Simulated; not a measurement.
Values are calculated unless marked as measured or tabulated.
All-electron atom: Ts in [Rn] 5f14 6d10 7s2 7p3 7d2 (a chosen configuration; the ground configuration is not known).

Code: a radial shooting solver on a logarithmic mesh with Libxc functionals. Model: scalar-relativistic Kohn-Sham, r2SCAN, spin-polarised, spherical densities, finite nucleus; open shells are filled with parallel spins first (spin-orbit coupling, left out, can overturn this in heavy ions); meta-GGA in the generalised Kohn-Sham scheme; Fermi nuclear charge, rms radius 6.13 fm (estimated from 0.836 A^(1/3) + 0.57 fm).

Energy parts (hartree):
| part | energy |
|---|---|
| total | -52895.1698 |
| kinetic | 73115.0321 |
| electron-nucleus | -143705.8593 |
| Hartree | 18437.6185 |
| exchange-correlation | -741.9611 |

Orbitals (lengths in bohr, moments of r in powers of bohr):
| orbital | occ. | eigenvalue (hartree) | <r> | <r^2> |
|---|---|---|---|---|
| 1s up | 1 | -7992.808 | 0.008965 | 0.0001192 |
| 1s down | 1 | -7992.806 | 0.008965 | 0.0001192 |
| 2s up | 1 | -1667.515 | 0.03773 | 0.001722 |
| 2s down | 1 | -1667.515 | 0.03773 | 0.001722 |
| 2p up | 3 | -1208.732 | 0.03920 | 0.001900 |
| 2p down | 3 | -1208.731 | 0.03920 | 0.001900 |
| 3s up | 1 | -453.2233 | 0.09918 | 0.01133 |
| 3s down | 1 | -453.2224 | 0.09918 | 0.01133 |
| 3p up | 3 | -331.4131 | 0.1105 | 0.01422 |
| 3p down | 3 | -331.4123 | 0.1105 | 0.01422 |
| 3d up | 5 | -264.2654 | 0.1026 | 0.01229 |
| 3d down | 5 | -264.2645 | 0.1026 | 0.01229 |
| 4s up | 1 | -133.4042 | 0.2115 | 0.05055 |
| 4s down | 1 | -133.4026 | 0.2115 | 0.05055 |
| 4p up | 3 | -94.03045 | 0.2413 | 0.06614 |
| 4p down | 3 | -94.02907 | 0.2413 | 0.06614 |
| 4d up | 5 | -68.44309 | 0.2498 | 0.07165 |
| 4d down | 5 | -68.44152 | 0.2498 | 0.07165 |
| 4f up | 7 | -45.63518 | 0.2361 | 0.06411 |
| 4f down | 7 | -45.63360 | 0.2361 | 0.06410 |
| 5s up | 1 | -36.75682 | 0.4155 | 0.1930 |
| 5s down | 1 | -36.75235 | 0.4155 | 0.1930 |
| 5p up | 3 | -23.59372 | 0.4857 | 0.2645 |
| 5p down | 3 | -23.59038 | 0.4857 | 0.2645 |
| 5d up | 5 | -14.08126 | 0.5440 | 0.3346 |
| 5d down | 5 | -14.07762 | 0.5439 | 0.3345 |
| 5f up | 7 | -5.47241 | 0.6251 | 0.4509 |
| 5f down | 7 | -5.46734 | 0.6250 | 0.4507 |
| 6s up | 1 | -7.91561 | 0.8242 | 0.7561 |
| 6s down | 1 | -7.90566 | 0.8245 | 0.7568 |
| 6p up | 3 | -4.11454 | 1.027 | 1.177 |
| 6p down | 3 | -4.10906 | 1.027 | 1.177 |
| 6d up | 5 | -1.42440 | 1.351 | 2.071 |
| 6d down | 5 | -1.40860 | 1.332 | 2.004 |
| 7s up | 1 | -1.18159 | 1.869 | 3.902 |
| 7s down | 1 | -1.11147 | 1.806 | 3.639 |
| 7p up | 3 | -0.45339 | 2.634 | 7.801 |
| 7p down | 0 | -0.31193 | 2.600 | 7.664 |
| 7d up | 2 | -0.04552 | 5.500 | 35.87 |

The highest occupied level is 7d up at -1.239 eV. The configuration is held as typed, so some empty levels lie below it. The electron density at the nucleus is 6.516e+07 e/bohr^3 (large components only). The spin density at the nucleus is -514.1 e/bohr^3 (1s -13.6, 2s 7.5, 3s 7.8, 4s 4.9, 5s 5.3, 6s 2.4, 7s -528.3). The density falls to 0.001 e/bohr^3 at r = 5.46 bohr.

The run behind this took 0.33 s of wall time on one thread of Arm Neoverse V2. The host was shared with other jobs, which can slow a run.
